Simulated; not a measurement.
Ionisation ladder of californium, from Cf57+ to Cf68+. Each ion is in the ground configuration listed by NIST, and IE = E(next ion) - E(this ion). Method: scalar-relativistic Kohn-Sham, PBE, spin-polarised, spherical densities, finite nucleus; open shells are filled with parallel spins first (spin-orbit coupling, left out, can overturn this in heavy ions); Fermi nuclear charge, rms radius 5.84 fm (estimated from 0.836 A^(1/3) + 0.57 fm); computed with a radial shooting solver on a logarithmic mesh with Libxc functionals.

species	configuration	E (hartree)	IE, Delta-SCF (eV)	IE, NIST (eV)	kind	error (eV)
Cf57+	[Kr] 4d5	-30400.6057	3631.8	3581	theory	+50.8
Cf58+	[Kr] 4d4	-30267.1398	3712.5	3747	theory	-34.5
Cf59+	[Kr] 4d3	-30130.7076	3793.5	3828	theory	-34.5
Cf60+	[Kr] 4d2	-29991.2974	3874.8	3915	theory	-40.2
Cf61+	[Kr] 4d1	-29848.8999	3956.3	3998	theory	-41.7
Cf62+	[Kr]	-29703.5099	4443.7	4329	theory	+114.7
Cf63+	[Ar] 3d10 4s2 4p5	-29540.2058	4523.4	4407	theory	+116.4
Cf64+	[Ar] 3d10 4s2 4p4	-29373.9745	4602.1	4494	theory	+108.1
Cf65+	[Ar] 3d10 4s2 4p3	-29204.8493	4703.9	4570	theory	+133.9
Cf66+	[Ar] 3d10 4s2 4p2	-29031.9844	4784.9	5100	theory	-315.1
Cf67+	[Ar] 3d10 4s2 4p1	-28856.1412	4865.0	5190	theory	-325.0
Cf68+	[Ar] 3d10 4s2	-28677.3549	5460.7	5430	theory	+30.7

Reference values: NIST Atomic Spectra Database (exp. = measured, semi-emp. = semi-empirical, theory = theoretical value adopted there). The ionisation energy per charge of the ion left behind rises most, in proportion, at Cf68+ ([Ar] 3d10 4s2), from 71.544 to 79.141 eV. Open shells are spherical and high-spin; term and fine-structure splittings are not resolved. Spin-orbit splitting is averaged out at the scalar-relativistic level.

Cost: 13 timed runs behind this took 0.17 to 4 s of wall time each (median 0.2 s), on one thread (processor not recorded).
